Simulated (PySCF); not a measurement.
Members of one series of related molecules.

All values: PBE0/pcSseg-1 (PySCF) at GFN2-xTB geometries, gas phase, one conformer each.

Question: Rank by the highest Hirshfeld charge on any atom, lowest value first.
A. `C=NC([SiH3])([SiH3])CCF`
B. `FCCC([SiH3])([SiH3])S[SiH3]`
C. `C([SiH3])(CCF)([SiH3])OC=O`
D. `N#CC([SiH3])([SiH3])CCF`

Answer: C (+0.283 e), B (+0.297 e), A (+0.308 e), D (+0.329 e).

Question: Rank by HOMO–LUMO gap, highest first.
A. `COC([SiH3])([SiH3])CCF`
B. `C=NC([SiH3])([SiH3])CCF`
C. `FCCC([SiH3])[SiH3]`
D. `FCCC([SiH3])(C(Cl)Cl)[SiH3]`
E. `C=CC([SiH3])([SiH3])CCF`

Answer: C (8.75 eV), D (8.20 eV), A (7.76 eV), E (7.08 eV), B (6.67 eV).

Question: Rank by LUMO energy, lowest first.
A. `C(F)CC([SiH3])([SiH3])C#N`
B. `COC([SiH3])([SiH3])CCF`
C. `O=COC([SiH3])([SiH3])CCF`
D. `C=NC([SiH3])([SiH3])CCF`
E. `FCCC([SiH3])[SiH3]`
F. `COC(=O)C([SiH3])([SiH3])CCF`

Answer: D (-0.62 eV), C (-0.37 eV), A (-0.13 eV), F (-0.01 eV), B (0.31 eV), E (0.49 eV).

All values together:

```csv
SMILES,change,formula,μ (D),HOMO (eV),LUMO (eV),lowest IAO charge (e),highest IAO charge (e),lowest Hirshfeld charge (e),highest Hirshfeld charge (e)
FCCC([SiH3])[SiH3],parent,C3H11FSi2,2.04,-8.25,0.49,-0.641 (C),+0.595 (Si),-0.191 (C),+0.307 (Si)
C=NC([SiH3])([SiH3])CCF,H on C replaced by N=CH2,C4H12FNSi2,0.58,-7.29,-0.62,-0.370 (C),+0.612 (Si),-0.129 (N),+0.308 (Si)
FCCC([SiH3])([SiH3])CF,H on C replaced by CH2F,C4H12F2Si2,0.71,-8.30,0.46,-0.491 (C),+0.587 (Si),-0.151 (C),+0.299 (Si)
N#CC([SiH3])([SiH3])CCF,H on C replaced by CN,C4H10FNSi2,3.46,-8.39,-0.13,-0.513 (C),+0.624 (Si),-0.238 (N),+0.329 (Si)
COC(=O)C([SiH3])([SiH3])CCF,H on C replaced by COOCH3,C5H13FO2Si2,2.55,-7.87,-0.01,-0.529 (C),+0.615 (Si),-0.233 (O),+0.310 (Si)
FCCC([SiH3])([SiH3])C[SiH3],H on C replaced by CH2SiH3,C4H15FSi3,1.45,-7.63,0.20,-0.527 (C),+0.586 (Si),-0.160 (C),+0.303 (Si)
C=CC([SiH3])([SiH3])CCF,H on C replaced by vinyl,C5H13FSi2,1.95,-7.15,-0.07,-0.478 (C),+0.602 (Si),-0.140 (C),+0.303 (Si)
OCC([SiH3])([SiH3])CCF,H on C replaced by CH2OH,C4H13FOSi2,3.03,-8.04,0.69,-0.545 (O),+0.599 (Si),-0.189 (O),+0.282 (Si)
O=COC([SiH3])([SiH3])CCF,H on C replaced by OCHO,C4H11FO2Si2,2.57,-8.07,-0.37,-0.439 (O),+0.600 (Si),-0.195 (O),+0.283 (Si)
FCCC([SiH3])([SiH3])C(Cl)Cl,H on C replaced by CHCl2,C4H11Cl2FSi2,2.00,-8.43,-0.22,-0.483 (C),+0.587 (Si),-0.157 (C),+0.278 (Si)
COC([SiH3])([SiH3])CCF,H on C replaced by OCH3,C4H13FOSi2,1.53,-7.45,0.31,-0.399 (O),+0.594 (Si),-0.130 (O),+0.295 (Si)
FCCC([SiH3])([SiH3])S[SiH3],H on C replaced by SSiH3,C3H13FSSi3,0.98,-6.93,-0.29,-0.546 (C),+0.594 (Si),-0.138 (C),+0.297 (Si)
```

Conformers: `[F:1][CH2:2][CH2:3][CH:4]([SiH3:5])[SiH3:6]` with F1–C2–C3–C4 75°, C2–C3–C4–Si5 -57°; `[CH2:1]=[N:2][C:3]([SiH3:4])([SiH3:5])[CH2:6][CH2:7][F:8]` with C1–N2–C3–Si4 132°, N2–C3–C6–C7 72°, C3–C6–C7–F8 -174°; `[F:1][CH2:2][CH2:3][C:4]([SiH3:5])([SiH3:6])[CH2:7][F:8]` with F1–C2–C3–C4 71°, C2–C3–C4–Si5 -171°, C3–C4–C7–F8 63°; `[N:1]#[C:2][C:3]([SiH3:4])([SiH3:5])[CH2:6][CH2:7][F:8]` with C2–C3–C6–C7 63°, C3–C6–C7–F8 73°; `[CH3:1][O:2][C:3](=[O:4])[C:5]([SiH3:6])([SiH3:7])[CH2:8][CH2:9][F:10]` with C1–O2–C3–O4 -5°, O2–C3–C5–Si6 -170°, C3–C5–C8–C9 -66°, C5–C8–C9–F10 60°; `[F:1][CH2:2][CH2:3][C:4]([SiH3:5])([SiH3:6])[CH2:7][SiH3:8]` with F1–C2–C3–C4 76°, C2–C3–C4–Si5 178°, C3–C4–C7–Si8 -58°; `[CH2:1]=[CH:2][C:3]([SiH3:4])([SiH3:5])[CH2:6][CH2:7][F:8]` with C1–C2–C3–Si4 91°, C2–C3–C6–C7 66°, C3–C6–C7–F8 75°; `[OH:1][CH2:2][C:3]([SiH3:4])([SiH3:5])[CH2:6][CH2:7][F:8]` with H–O1–C2–C3 -170°, O1–C2–C3–Si4 159°, C2–C3–C6–C7 -74°, C3–C6–C7–F8 -73°; `[O:1]=[CH:2][O:3][C:4]([SiH3:5])([SiH3:6])[CH2:7][CH2:8][F:9]` with O1–C2–O3–C4 -2°, C2–O3–C4–Si5 -115°, O3–C4–C7–C8 63°, C4–C7–C8–F9 73°; `[F:1][CH2:2][CH2:3][C:4]([SiH3:5])([SiH3:6])[CH:7]([Cl:8])[Cl:9]` with F1–C2–C3–C4 58°, C2–C3–C4–Si5 179°, C3–C4–C7–Cl8 -178°; `[CH3:1][O:2][C:3]([SiH3:4])([SiH3:5])[CH2:6][CH2:7][F:8]` with C1–O2–C3–Si4 170°, O2–C3–C6–C7 -52°, C3–C6–C7–F8 173°; `[F:1][CH2:2][CH2:3][C:4]([SiH3:5])([SiH3:6])[S:7][SiH3:8]` with F1–C2–C3–C4 -170°, C2–C3–C4–Si5 -54°, C3–C4–S7–Si8 44°.

Question: Give the shifts from the parent, `FCCC([SiH3])[SiH3]`.

Answer: 
```csv
SMILES,change in μ (D),change in HOMO (eV),change in LUMO (eV)
C=NC([SiH3])([SiH3])CCF,-1.46,+0.96,-1.11
FCCC([SiH3])([SiH3])CF,-1.33,-0.05,-0.03
N#CC([SiH3])([SiH3])CCF,+1.42,-0.14,-0.62
COC(=O)C([SiH3])([SiH3])CCF,+0.51,+0.38,-0.50
FCCC([SiH3])([SiH3])C[SiH3],-0.59,+0.62,-0.29
C=CC([SiH3])([SiH3])CCF,-0.09,+1.10,-0.56
OCC([SiH3])([SiH3])CCF,+0.99,+0.21,+0.20
O=COC([SiH3])([SiH3])CCF,+0.53,+0.18,-0.86
FCCC([SiH3])([SiH3])C(Cl)Cl,-0.04,-0.18,-0.71
COC([SiH3])([SiH3])CCF,-0.51,+0.80,-0.18
FCCC([SiH3])([SiH3])S[SiH3],-1.06,+1.32,-0.78
```

Run times: 12 timed runs behind this (PBE0/pcSseg-1 NMR shielding; inputs of 17 to 23 atoms) needed 22 s to 1.8 min of wall time each (median 70 s), on one thread of various AMD EPYC and Arm Neoverse processors. The hosts were shared with other jobs.
